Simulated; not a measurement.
Exchange energies: the exact (Fock) value of the Kohn-Sham orbitals and density-functional approximations, as 100 (|E| - |E exact|)/|E exact|, negative where the magnitude is too small. Species: Nd53+ [He] 2s2 2p3; Be+ [He] 2s1. Calculated with a radial shooting solver on a logarithmic mesh with Libxc functionals: non-relativistic Kohn-Sham, r2SCAN, spin-polarised, spherical densities, point nucleus; meta-GGA in the generalised Kohn-Sham scheme. Every spin shell is full or empty, so the densities are truly spherical. Functionals are evaluated on that one density, not self-consistently.

[
 {"functional": "exact (hartree)", "Nd53+": "-74.7201", "Be+": "-2.50280"},
 {"functional": "LDA", "Nd53+": "-9.48", "Be+": "-13.46"},
 {"functional": "B88", "Nd53+": "-0.31", "Be+": "-0.29"},
 {"functional": "PBEsol", "Nd53+": "-4.22", "Be+": "-5.62"},
 {"functional": "PW91", "Nd53+": "-0.64", "Be+": "-0.96"},
 {"functional": "PW86", "Nd53+": "+0.06", "Be+": "+0.47"},
 {"functional": "OPTX", "Nd53+": "+0.01", "Be+": "-0.09"},
 {"functional": "B86b", "Nd53+": "-0.34", "Be+": "-0.37"},
 {"functional": "EV93", "Nd53+": "+1.78", "Be+": "+4.54"},
 {"functional": "APBE", "Nd53+": "+0.18", "Be+": "+0.30"},
 {"functional": "SCAN", "Nd53+": "+0.01", "Be+": "+0.01"}
]

Timing: of two timed runs behind this, the shorter took 0.12 s of wall time and the longer 0.15 s, on one thread (processor not recorded).
